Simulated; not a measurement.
Molecule: C2H3N, net charge 0, singlet state. SMILES: C[N+]#[C-]
Structure (B3LYP-D3(BJ)/def2-TZVP minimum search):
```xyz
6

C     -1.1048     0.0069    -0.0265
N      0.3127    -0.0019     0.0075
C      1.4768    -0.0092     0.0354
H     -1.4600    -0.6890    -0.7861
H     -1.4990    -0.2921     0.9445
H     -1.4620     1.0085    -0.2642
```
Charge 0, spin multiplicity 1.

Wanted: atomisation energy, in kcal/mol. Terms: atomisation electronic, to ground-state atoms; six Cartesian d functions in 6-31G* and its kin unless marked 5d; frozen cores in correlated levels; spin-orbit terms left out; UHF or UKS for open shells; dispersion terms only where a functional's name holds one; non-relativistic. CBS(X,Y): correlation extrapolated as X^-3; Hartree-Fock from the larger set. Ab initio and DFT rows: single points at B3LYP-D3(BJ) geometries.

```
species     coefficient  E at B3LYP/6-31G*, Eh  E at wB97X-V/def2-TZVPD, Eh
----------  -----------  ------------------------------  ------------------------------------
[C-]#[N+]C           -1                      -132.71618                            -132.72575
C atom               +2                       -37.84628                             -37.84665
H atom               +3                        -0.50027                              -0.50049
N atom               +1                       -54.58449                             -54.58636
```

Coupled cluster is a level with limits of its own, used here on species with T1 under 0.025 (0.045 for open shells) and stable references: CCSD(T)/CBS(cc-pVTZ,cc-pVQZ). Value to compare with, CCSD(T)/CBS(cc-pVTZ,cc-pVQZ): 589.5 kcal/mol. 1 Eh = 627.5095 kcal/mol.

Question: Compute it at each level from the table, and compare with CCSD(T)/CBS(cc-pVTZ,cc-pVQZ).

Answer: 
- B3LYP/6-31G*: the sum of coefficient times E is 0.93832 Eh, or 588.80 kcal/mol. Result: 588.8 kcal/mol. Its difference against CCSD(T)/CBS(cc-pVTZ,cc-pVQZ) is -0.7 kcal/mol.
- wB97X-V/def2-TZVPD: the sum of coefficient times E is 0.94462 Eh, or 592.76 kcal/mol. Result: 592.8 kcal/mol. Its difference against CCSD(T)/CBS(cc-pVTZ,cc-pVQZ) is 3.3 kcal/mol.
